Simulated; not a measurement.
Ac3+, 86 electrons, occupied as [Rn] (the NIST ground configuration). All-electron calculation, non-relativistic Kohn-Sham, PBEsol, spin-polarised, spherical densities, point nucleus; relativity is left out, which matters for an element this heavy. Program: a radial shooting solver on a logarithmic mesh with Libxc functionals.

Unscreened Slater integrals over Kohn-Sham orbitals (cm^-1). They are taken over the spin-up orbitals.

| integral | value |
|---|---|
| F0(6p,6p) | 99927 |
| F2(6p,6p) | 55151 |
| F0(6p,6s) | 104930 |
| G1(6p,6s) | 72235 |
| F0(6p,5d) | 121930 |
| F2(6p,5d) | 39524 |
| G1(6p,5d) | 10867 |
| G3(6p,5d) | 10706 |
| F0(6p,5p) | 123880 |
| F2(6p,5p) | 35182 |
| G0(6p,5p) | 6052.6 |
| G2(6p,5p) | 8378.3 |
| F0(6s,6s) | 111080 |
| F0(6s,5d) | 133260 |
| G2(6s,5d) | 15771 |
| F0(6s,5p) | 135740 |
| G1(6s,5p) | 9971.9 |
| F0(5d,5d) | 207520 |
| F2(5d,5d) | 110340 |
| F4(5d,5d) | 75093 |
| F0(5d,5p) | 219500 |
| F2(5d,5p) | 116330 |
| G1(5d,5p) | 147260 |
| G3(5d,5p) | 92974 |
| F0(5p,5p) | 234230 |
| F2(5p,5p) | 126880 |

Cost: the calculation behind this took 0.24 s of wall time on one thread of Arm Neoverse V2. The host was shared with other jobs.
